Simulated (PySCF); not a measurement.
[Yb(OCH3)2]+: from a saddle point downhill

PySCF 2.14.0, RKS PBE0, Yb lcecp-1-SVP with ECP59, O def2-SVP, C def2-SVP, H def2-SVP; non-relativistic Hamiltonian with scalar-relativistic core potentials where named; density fitting; no spin-orbit coupling. Relaxed within the symmetry of its start, the geometry (C2v) is

```xyz
11

Yb    0.0000    0.0000   -0.4047
O     1.6098    0.0000    0.6345
C     2.6166    0.0000    1.6138
H     3.6076    0.0000    1.1343
H     2.5327    0.8940    2.2507
H     2.5327   -0.8940    2.2507
O    -1.6098    0.0000    0.6345
C    -2.6166    0.0000    1.6138
H    -3.6076    0.0000    1.1343
H    -2.5327   -0.8940    2.2507
H    -2.5327    0.8940    2.2507
```

and its lowest harmonic modes are -44, -43, 58, 172, 190, 228 cm⁻¹ (negative: unstable). It was moved along the lowest mode and relaxed again, within the group C2 that the move left.

Question: Where does it end, and how much lower?

Answer: In C2, 0.000 eV lower, after 3 steps:
```xyz
11

Yb    0.0000    0.0000   -0.4050
O     1.6097    0.0072    0.6345
C     2.6163    0.0091    1.6138
H     3.5881   -0.2303    1.1552
H     2.6860    1.0003    2.0882
H     2.3987   -0.7381    2.3926
O    -1.6097   -0.0072    0.6345
C    -2.6163   -0.0091    1.6138
H    -3.5881    0.2303    1.1552
H    -2.6860   -1.0003    2.0882
H    -2.3987    0.7381    2.3926
```

Question: How do the contacts change?

Answer: 
```json
{"contact": "Yb1–O2 (OCH3)", "saddle (Å)": "1.916", "end (Å)": "1.916"}
{"contact": "Yb1–O7 (OCH3)", "saddle (Å)": "1.916", "end (Å)": "1.916"}
```


Question: Is the end a minimum?

Answer: Probably not: 2 of the modes stay unstable (below −25 cm⁻¹), though so soft as to be near the noise; lowest modes -38, -38, 58, 172, 191, 228 cm⁻¹.

An lcecp potential fixes the number of 4f electrons, so in runs with it no electron can move into or out of that shell.

State: singlet in the valence, with the 4f electrons in the core potential.

Timing: 4 timed runs behind this (inputs of 11 atoms) took 19 s to 2.7 min of wall time each, on 2 threads of Arm Neoverse V1. The hosts were shared, so the times are rough.
